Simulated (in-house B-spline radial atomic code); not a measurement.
Mt: [Rn] 5f14 6d7 7s2

Computed with a B-spline radial code for spherical atoms: Dirac-Kohn-Sham LDA VWN5, spherical fractional occupations, Fermi nucleus of rms radius 6.01962 fm.

Effective charges: Z_r = [3n² - l(l+1)]/(2<r>) from the radius, Z_e = n√(-2ε) from the energy, and Slater's rules. Values are occupation-weighted means over j. An effective charge above Z reflects the relativistic contraction of the inner shells.

```json
{"shell": "1s", "electrons": "2", "ε (eV)": "-177660", "<r> (bohr)": "0.01035", "Z_r": "144.90", "Z_e": "114.27", "Slater": "108.70"}
{"shell": "2s", "electrons": "2", "ε (eV)": "-35613", "<r> (bohr)": "0.04248", "Z_r": "141.26", "Z_e": "102.32", "Slater": "104.85"}
{"shell": "2p", "electrons": "6", "ε (eV)": "-28479", "<r> (bohr)": "0.04177", "Z_r": "119.70", "Z_e": "91.50", "Slater": "104.85"}
{"shell": "3s", "electrons": "2", "ε (eV)": "-9460.6", "<r> (bohr)": "0.1121", "Z_r": "120.39", "Z_e": "79.11", "Slater": "97.75"}
{"shell": "3p", "electrons": "6", "ε (eV)": "-7512.2", "<r> (bohr)": "0.1191", "Z_r": "104.92", "Z_e": "70.49", "Slater": "97.75"}
{"shell": "3d", "electrons": "10", "ε (eV)": "-5802", "<r> (bohr)": "0.112", "Z_r": "93.77", "Z_e": "61.95", "Slater": "87.85"}
{"shell": "4s", "electrons": "2", "ε (eV)": "-2652.4", "<r> (bohr)": "0.2408", "Z_r": "99.65", "Z_e": "55.85", "Slater": "81.25"}
{"shell": "4p", "electrons": "6", "ε (eV)": "-2009.4", "<r> (bohr)": "0.2647", "Z_r": "86.90", "Z_e": "48.61", "Slater": "81.25"}
{"shell": "4d", "electrons": "10", "ε (eV)": "-1385.7", "<r> (bohr)": "0.2773", "Z_r": "75.72", "Z_e": "40.37", "Slater": "69.85"}
{"shell": "4f", "electrons": "14", "ε (eV)": "-863.81", "<r> (bohr)": "0.2646", "Z_r": "68.02", "Z_e": "31.87", "Slater": "58.45"}
{"shell": "5s", "electrons": "2", "ε (eV)": "-664.11", "<r> (bohr)": "0.4791", "Z_r": "78.28", "Z_e": "34.93", "Slater": "51.35"}
{"shell": "5p", "electrons": "6", "ε (eV)": "-447.8", "<r> (bohr)": "0.5447", "Z_r": "67.00", "Z_e": "28.68", "Slater": "51.35"}
{"shell": "5d", "electrons": "10", "ε (eV)": "-229.54", "<r> (bohr)": "0.6267", "Z_r": "55.05", "Z_e": "20.54", "Slater": "37.85"}
{"shell": "6s", "electrons": "2", "ε (eV)": "-111.44", "<r> (bohr)": "1.002", "Z_r": "53.87", "Z_e": "17.17", "Slater": "19.35"}
{"shell": "6p", "electrons": "6", "ε (eV)": "-55.225", "<r> (bohr)": "1.246", "Z_r": "42.55", "Z_e": "12.09", "Slater": "19.35"}
{"shell": "5f", "electrons": "14", "ε (eV)": "-49.328", "<r> (bohr)": "0.7794", "Z_r": "40.41", "Z_e": "9.52", "Slater": "26.45"}
{"shell": "7s", "electrons": "2", "ε (eV)": "-8.3547", "<r> (bohr)": "2.692", "Z_r": "27.30", "Z_e": "5.49", "Slater": "3.90"}
{"shell": "6d", "electrons": "7", "ε (eV)": "-6.2385", "<r> (bohr)": "1.995", "Z_r": "25.57", "Z_e": "4.06", "Slater": "6.90"}
```

The least bound orbital is 6d5/2 at -5.345 eV, while the most diffuse is 7s1/2 (<r> = 2.692 bohr against 2.068 bohr): energy order and size order differ.

Spin-orbit splittings of the orbital energies (j = l + 1/2 above j = l - 1/2 when positive): 2p 9286 eV, 3p 2230 eV, 3d 394.7 eV, 4p 628.4 eV, 4d 104.5 eV, 4f 30.39 eV, 5p 176.5 eV, 5d 25.36 eV, 6p 33.62 eV, 5f 4.926 eV, 6d 2.233 eV.

For the 1s electron the small component carries 19.2 % of the norm, the zero-frequency Breit interaction raises the level by 947.1 eV, self-energy by 733.2 eV, and vacuum polarisation lowers it by 243.7 eV.

The density falls to 0.001 bohr⁻³ at 4.549 bohr; Σ<r²> = 82.231 bohr² gives, by the non-relativistic formula and without the paramagnetism of open shells, a Langevin diamagnetic susceptibility of -65.13×10⁻⁶ cm³/mol.

Run time: the calculation behind this needed 4.1 s of wall time on one thread (processor not recorded).
